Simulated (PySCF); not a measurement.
# Dipole response of Th⁸³⁺ (thorium, charge +83)

[He] 2s2 2p3, high-spin 4S determinant. All numbers are calculated (PySCF 2.14, scalar relativity by spin-free X2C-1e, in an even-tempered Gaussian basis (18 s from 71 bohr⁻², ratio 2.2; 13 p from 93 bohr⁻², ratio 2.2; 5 d from 340 bohr⁻², ratio 2.4; 5 f from 510 bohr⁻², ratio 2.4; 4 g from 760 bohr⁻², ratio 2.4)). Coupled (time-dependent) response in atomic units; α is the mean over directions.

```csv
method,mean α (bohr³),C₆ (like pair),S(−4)
UHF,2.363e-05,9.007e-08,1.289e-09
PBE0,2.355e-05,8.989e-08,1.272e-09
```

S(−4) is the Cauchy moment in α(ω) = α(0) + S(−4) ω² + …

α(iu) at PBE0:

```
u (hartree)  α(iu) (bohr³)
          0      2.355e-05
       20.0      2.305e-05
       40.0      2.174e-05
       80.0      1.810e-05
        120      1.484e-05
        160      1.250e-05
        200      1.087e-05
        300      8.456e-06
        400      7.039e-06
        600      5.183e-06
       1000      3.021e-06
```

A single London oscillator, α(iu) = α/(1 + u²/ω²), gives C₆ = (3/4) ω α². Matching the computed C₆ needs ω = 4 × 8.989e-08 / (3 × 2.355e-05²) = 216 hartree.

For an ion, C₆ is the dispersion term alone; charge-induced terms of lower order in 1/R come first.

Spin-orbit coupling, which splits the p, d and f shells strongly at this Z, is absent. Spin-orbit coupling is strong in this species (close to jj coupling), so the high-spin LS determinant is a model state, not a physical level.
